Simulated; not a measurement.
# One reagent, a row of partners

Four-centre ligand exchange: C₃H₁₀Si (C[SiH](C)C) meets different reagents, and the same bond of it breaks. Each row is one chosen step, not always the lowest open to these reactants.

Gas-phase electronic energies, without zero-point energy, by CCSD(T) at an estimated basis limit (MP2 extrapolated from triple and quadruple zeta, plus CCSD(T) − MP2 in triple zeta); the program, def2-TZVPP and QZVPP, frozen cores, on PBE0-D4/def2-TZVP structures. Extrapolation: Hartree–Fock as exp(−7.88 √X), correlation as X^−2.97. All energies, in eV, count from the separated reactants, without counterpoise correction; the start and end structures are the complexes reached by relaxing down from the saddle, and deeper ones may exist. Brackets give SMILES, or, where every atom is bracketed, only which atoms are joined. Steps whose reference was doubtful or whose search ended elsewhere are left out.

| reactants | products | broken | formed | start structure | saddle | end structure |
| --- | --- | --- | --- | --- | --- | --- |
| C₃H₁₀Si (C[SiH](C)C) + HF | C₂H₇FSi (C[SiH](C)F) + CH₄ | C–Si, F–H | C–H, F–Si | -0.080 | 1.595 | -1.585 |
| C₃H₁₀Si (C[SiH](C)C) + HCl | C₂H₇ClSi (C[SiH](C)Cl) + CH₄ | Cl–H, C–Si | Cl–Si, C–H | -0.108 | ? | -1.256 |
| C₃H₁₀Si (C[SiH](C)C) + NH₃ | C₂H₉NSi (C[SiH](C)N) + CH₄ | C–Si, H–N | C–H, N–Si | -0.100 | 2.287 | -0.641 |
| C₃H₁₀Si (C[SiH](C)C) + H₂ | C₂H₈Si (C[SiH2]C) + CH₄ | C–Si, H–H | C–H, H–Si | -0.019 | 3.086 | -0.278 |

What is the height of the saddle for C₃H₁₀Si (C[SiH](C)C) + HCl? (To be estimated.)

Computed: 1.659 eV relative to the separated reactants, between the members at 1.595 and 2.287; above its start structure the barrier is 1.659 − (-0.108) ≈ 1.766 eV.

T1 diagnostic: at most 0.012.

For scale, one of the runs: CCSD(T)/def2-TZVPP, 348 basis functions, launched by `dft run in.yaml --threads 4 --pin off --events-out ev --progress --plain --max-ram 46080MiB --backend cuda --devices 0, --max-vram 37GiB`. Time: 6.5 s of wall clock on 4 CPU threads of an AMD EPYC 7R13 and a share of one NVIDIA H100; the host was shared. Peak host memory: 0.89 GiB.
